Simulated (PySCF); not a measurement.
Telling isomers of C3H8O3Si2 apart by NMR

Single conformer, non-relativistic, equivalent nuclei averaged, isolated molecule. GFN2-xTB structure; GIAO PBE0/pcSseg-1 shieldings; PySCF.

Referencing at the same level of theory: ¹H, ¹³C against TMS. Where no couplings were computed, multiplicities follow the n + 1 count of equivalent neighbours, and m marks all less simple cases (inequivalent or close neighbours, rings, F or P nearby). Shifts are as computed. Against solution values, carbons near 30 ppm lie about +3 ppm off and those near 130 ppm about +5 ppm. Of 1309 compounds with measured shifts, 239 miss one by over three times the rms of a fit or turn the order of signals round; such compounds aren't used in these exercises. OH and NH positions are gas-phase values without hydrogen bonding to other molecules.

(1) Tabulate the signals of `C[Si@@H]1O[SiH2]CC(=O)O1`, `C#C[SiH2]O[Si@H](O)OC`, `O=C[Si@@H]1C[C@@H]1[SiH](O)O`, `O[Si@H]1O[SiH2]C2(CC2)O1`, `C[Si@H]1OCC(=O)O[SiH2]1`, `C=CO[Si@@](O)([SiH3])C=O` and their relative energies.

(2) What is the quickest way to tell O=C[Si@@H]1C[C@@H]1[SiH](O)O from C=CO[Si@@](O)([SiH3])C=O?

(3) What is the quickest way to tell C[Si@@H]1O[SiH2]CC(=O)O1 from O[Si@H]1O[SiH2]C2(CC2)O1?

(4) What is the quickest way to tell C[Si@@H]1O[SiH2]CC(=O)O1 from C#C[SiH2]O[Si@H](O)OC?

Results:

(1) 
```json
{"SMILES": "C[Si@@H]1O[SiH2]CC(=O)O1", "carbon types": "1×C 1×CH2 1×CH3", "δC": "170.6, 29.9, 2.4", "δH": "5.37 (m, 1H), 5.31 (m, 1H), 5.28 (m, 1H), 2.33 (m, 1H), 2.05 (m, 1H), 0.36 (d, 3H)", "E rel. (kcal/mol)": "0.0"}
{"SMILES": "C#C[SiH2]O[Si@H](O)OC", "carbon types": "1×C 1×CH 1×CH3", "δC": "101.5, 91.1, 51.2", "δH": "5.26 (m, 1H), 5.07 (m, 1H), 4.49 (s, 1H), 3.92 (s, 3H), 2.36 (br s, 1H), 1.98 (m, 1H)", "E rel. (kcal/mol)": "37.4"}
{"SMILES": "O=C[Si@@H]1C[C@@H]1[SiH](O)O", "carbon types": "2×CH 1×CH2", "δC": "258.7, 14.6, 10.7", "δH": "12.54 (d, 1H), 5.73 (br s, 1H), 5.01 (d, 1H), 3.53 (m, 1H), 2.01 (br s, 1H), 1.37 (m, 1H), 1.34 (m, 1H), 0.87 (m, 1H)", "E rel. (kcal/mol)": "66.1"}
{"SMILES": "O[Si@H]1O[SiH2]C2(CC2)O1", "carbon types": "1×C 2×CH2", "δC": "48.0, 14.4, 12.4", "δH": "5.00 (m, 1H), 4.94 (m, 1H), 4.26 (s, 1H), 2.45 (br s, 1H), 1.10 (m, 1H), 1.09 (m, 1H), 0.41 (m, 1H), 0.28 (m, 1H)", "E rel. (kcal/mol)": "15.5"}
{"SMILES": "C[Si@H]1OCC(=O)O[SiH2]1", "carbon types": "1×C 1×CH2 1×CH3", "δC": "168.0, 67.8, -1.3", "δH": "5.76 (m, 1H), 5.75 (m, 1H), 5.51 (m, 1H), 4.65 (m, 1H), 4.32 (m, 1H), 0.47 (d, 3H)", "E rel. (kcal/mol)": "51.5"}
{"SMILES": "C=CO[Si@@](O)([SiH3])C=O", "carbon types": "2×CH 1×CH2", "δC": "252.3, 154.7, 99.5", "δH": "11.99 (s, 1H), 6.78 (m, 1H), 4.67 (m, 1H), 4.54 (m, 1H), 3.42 (s, 3H), 1.98 (br s, 1H)", "E rel. (kcal/mol)": "85.0"}
```

Energies are electronic energies at PBE0/pcSseg-1 on these geometries, without zero-point or thermal terms, each for the one conformer computed, which needn't be the lowest.

(2) Both give the same number of carbon signals, with the same numbers of each carbon type, so the positions decide. The first has a three-membered-ring carbon (CH) at 14.6 ppm, the second an alkene carbon bearing oxygen (CH) at 154.7 ppm. Their most deshielded carbons lie at 258.7 and 252.3 ppm. In the proton spectra the most deshielded non-exchanging signals are 12.54 (d, 1H) and 11.99 (s, 1H).

(3) Both give the same number of carbon signals, but DEPT or the intensities differ. The first has a carbonyl carbon (C) at 170.6 ppm, the second a three-membered-ring carbon (C) at 48.0 ppm.

(4) Both give the same number of carbon signals, but DEPT or the intensities differ. The first has a carbonyl carbon (C) at 170.6 ppm, the second a terminal alkyne carbon (CH) at 101.5 ppm.

Timing: 6 timed runs behind this (PBE0/pcSseg-1 NMR shielding; inputs of 16 atoms) took 28 to 77 s of wall time each (median 63 s), on one thread of Arm Neoverse N1 or Arm Neoverse V1 (where recorded). Some hosts were shared, so the times are rough.
